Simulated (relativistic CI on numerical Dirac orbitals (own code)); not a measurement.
## What each ingredient does to the levels of Db LXI

Base calculation: Dirac-Coulomb-Breit CI, separate exchange-only KLI orbitals for each configuration, a model potential for QED, unscaled Slater integrals.

CI space (outside the closed core [Ar] 3d10): 4s²4p⁶4d⁹, 4s²4p⁶4d⁸4f, 4s²4p⁵4d¹⁰, 4s²4p⁵4d⁹4f, 4s4p⁶4d¹⁰, 4s4p⁶4d⁹4f, 4s²4p⁶4d⁸5s, 4s²4p⁶4d⁷4f5s, 4s²4p⁶4d⁸5p, 4s²4p⁵4d⁹5s, 4s²4p⁶4d⁸5f, 4s²4p⁶4d⁷5s5p, 4p⁶4d¹⁰4f, 4s²4p⁵4d⁹5d, 4s²4p⁶4d⁸6p, 4p⁶4d¹⁰5p, 4p⁶4d⁹4f², 4p⁶4d⁸4f³, 4p⁵4d¹⁰4f², 4p⁵4d⁹4f³, 4p⁶4d⁸4f²5s, 4s²4p⁶4d⁷5s², 4s²4p⁶4d⁶4f5s², 4s²4p⁵4d⁷4f5s², 4s4p⁶4d⁷4f5s², 4p⁶4d¹⁰5s, 4p⁵4d¹⁰4f5s. Double excitations out of closed p, d and f shells are left out; levels of such configurations are missing from the list, as are those of other unlisted configurations, and high levels can miss mixing partners. These lack a partner that the ground configuration has and come out too high: 4s²4p⁶4d⁸5p, 4s²4p⁵4d⁹5s, 4s²4p⁶4d⁸5f, 4s²4p⁵4d⁹5d, 4s²4p⁶4d⁸6p.

Variants: (1) P86 correlation estimate; (2) configuration mixing switched off; (3) non-relativistic limit. Shifts of the energy above 4s²4p⁶4d⁹ ²D5/2, in eV, for the lowest level and the first level of each name with at least 55 % of one term (blank where a level changes its place among those of its configuration and J or its character, or is not in the variant):

```
              Level     Base    Δ(1)     Δ(2)      Δ(3)
    4s²4p⁶4d⁹ ²D5/2    0.000   0.000    0.000     0.000
    4s²4p⁶4d⁹ ²D3/2  109.112  -0.002   -0.368  -109.112
4s²4p⁶4d⁸4f ⁴I°15/2  377.814  +2.506   -1.952   -39.894
4s²4p⁶4d⁸4f ⁴H°13/2  381.723  +2.506   -1.889   -42.121
  4s²4p⁵4d¹⁰ ²P°3/2  422.474  +1.176  +11.598  -140.208
 4s²4p⁶4d⁸4f ⁴F°3/2  446.946  +2.495   -2.146          
4s²4p⁶4d⁸4f ⁴I°11/2  454.631  +2.506   -1.944          
4s²4p⁶4d⁸4f ²K°13/2  458.418  +2.506   -1.951          
4s²4p⁶4d⁸4f ²I°11/2  472.704  +2.506   -1.936          
4s²4p⁶4d⁸4f ⁴I°13/2  486.914  +2.506   -1.938          
4s²4p⁶4d⁸4f ²K°15/2  491.091  +2.506   -1.953  -145.145
```

At this charge energies of transitions that change n are usually good to better than 1 %, and those within a shell (Δn = 0) to a few per cent.

Ionisation energy from the two ground configurations alone: base 4057.46 eV; P86 correlation estimate 4059.88 eV. The NIST ASD value (theoretical) is 4057 eV.

LS names give the leading component of a level, which can be under half, so a name can repeat, a term be missing and a line seem to break the LS rules.

Timing: 4 timed runs behind this took 6.4 to 8.2 s of wall time each, on one thread of AMD EPYC 7B13 (Zen 3). The hosts were shared with other jobs.
